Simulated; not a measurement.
A set of 12 reactions (substitution), with CCSD(T)/CBS values in kJ/mol:

```tsv
reaction	ΔE
`CC(S)N[SiH3]` + CH₃OH → `COC(C)S` + `N[SiH3]`	-6.3
`C=CC(=C)C` + `CN[SiH3]` → `C=CN(C)[SiH3]` + `C=CC`	18.5
`CC(C)O[SiH3]` + `CC(C)[O][Cd][OH]` → `CC(C)[O][Cd][O]C(C)C` + `O[SiH3]`	-2.4
`CCSCc1ccccc1` + HBr → `Brc1ccccc1` + `CCSC`	25.5
`C[Si](N)(N)S` + `BO` → `BOC` + `N[SiH](N)S`	97.9
`C=CCCCCC` + `F[Si](F)(F)[SeH]` → `C=C[Se][Si](F)(F)F` + `CCCCC`	10.6
`CC(C)O[SiH3]` + `CC(=N)O` → `C/N=C(\C)O` + `CCO[SiH3]`	48.5
`N#C[Si](N)(N)Cl` + `[SH][GeH3]` → `N#C[S][GeH3]` + `N[SiH](N)Cl`	79.1
`BOCCC` + `CCC(=O)O` → `CCOC(=O)CC` + `BOC`	44.9
`[SiH3][SiH2]CC=S` + CH₃OH → `COCC=S` + `[SiH3][SiH3]`	81.3
`O[SiH2]C[Si](O)(O)O` + `[AsH3]` → `O[SiH2]C[AsH2]` + `O[SiH](O)O`	54.0
`C=C=NCS` + H₂Te → `SC[TeH]` + `C=C=N`	-25.8
```

Gas-phase electronic energies from the program, PBE0-D4/def2-TZVP geometries. CCSD(T)/CBS adds triple-zeta CCSD(T) − MP2 to the extrapolated MP2 energy (def2 sets, frozen cores). This one scheme is used for every species. DFT in def2-TZVPP. B3LYP here is the variant with VWN-RPA as its local correlation; programs differ in this. Elements past krypton have def2 core potentials. For As, Br, Cd, Ge, Se, Te outer-core shells are correlated without core-valence functions, which leaves a few kJ/mol of doubt a bond. Scalar relativity is left out up to krypton. One conformer a species, not always the lowest.

Give the mean, mean absolute and largest difference (level minus CCSD(T)/CBS, kJ/mol) for: r2SCAN-D4, ωB97X-V, ωB97M-V, B2PLYP, r2SCAN, B3LYP, MP2/def2-TZVPP, CCSD(T)/def2-TZVPP, HF/def2-QZVPP, MP2/def2-QZVPP, SCS-MP2/def2-QZVPP, HF/CBS(def2), MP2/CBS(def2), CCSD/CBS(def2). (Best estimate.)

The calculation gave: 
```csv
level,mean,mean absolute,largest
r2SCAN-D4,-1.8,4.5,9.0
ωB97X-V,-1.8,4.5,9.9
ωB97M-V,-0.1,2.7,7.8
B2PLYP,-3.8,5.2,-10.5
r2SCAN,-2.7,5.1,-9.4
B3LYP,-5.9,8.1,-17.1
MP2/def2-TZVPP,0.2,2.5,5.0
CCSD(T)/def2-TZVPP,-0.8,2.3,7.9
HF/def2-QZVPP,-3.2,9.1,-22.4
MP2/def2-QZVPP,0.7,2.6,8.4
SCS-MP2/def2-QZVPP,-1.5,2.1,-7.2
HF/CBS(def2),-3.2,9.1,-22.4
MP2/CBS(def2),1.0,3.3,10.9
CCSD/CBS(def2),0.4,1.3,3.2
```

The largest T1 diagnostic in the set is 0.016, for `CC(C)[O][Cd][OH]` (customary mark 0.02).

CCSD(T)/CBS is a level of theory with its own doubt, and the functionals carry their triple-zeta basis error, so these figures describe this set and don't rank the functionals.

Wall-clock times of runs on species here (2 to 23 atoms): PBE0-D4/def2-TZVPP single point (45 runs), 0.25 to 10 s each on 2 to 5 threads, plus one NVIDIA H100 GPU for 9 of the runs; wB97X-V/def2-TZVPP single point (45 runs), 0.75 to 22 s each on 2 to 5 threads, plus one NVIDIA H100 GPU for 9 of the runs; PBE0-D4/def2-TZVP relaxation (45 runs), 1.4 to 84 s each on 2 to 5 threads, plus one NVIDIA H100 GPU for 9 of the runs; PBE0-D4/def2-TZVP vibrational analysis (33 runs), 1.5 s to 4.3 min each on 2 to 4 threads, plus one NVIDIA H100 GPU for 2 of the runs. They ran on various AMD EPYC, Arm Neoverse and Intel Xeon processors (where recorded). Some hosts and some GPUs were shared, so the times are rough. The program was a development build.
